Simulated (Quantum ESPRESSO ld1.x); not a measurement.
Results of a calculation; reference values are marked as such.
Species: Po V. Configuration: [Xe] 4f14 5d9.5 6s2 6p0.5 (fractional occupations, a model configuration). Code: ld1.x of Quantum ESPRESSO 7.5. Model: scalar-relativistic Kohn-Sham, exchange-only LDA, spin-polarised, spherical densities, point nucleus; open shells are filled with parallel spins first.

X-ray form factor f0, the Fourier transform of the density (f0(0) = 80):

sin(theta)/lambda (1/angstrom)  f0 (electrons)
0.05                                    79.291
0.1                                     77.289
0.15                                    74.317
0.2                                     70.767
0.25                                    66.989
0.3                                     63.229
0.4                                     56.269
0.5                                     50.304
0.6                                     45.285
0.8                                     37.383
1                                       31.284
1.25                                    25.256
1.5                                     20.781
2                                       15.636

The run behind this needed 0.99 s of wall time on one thread of Intel Xeon at 2.6 GHz. The host was shared with other jobs.
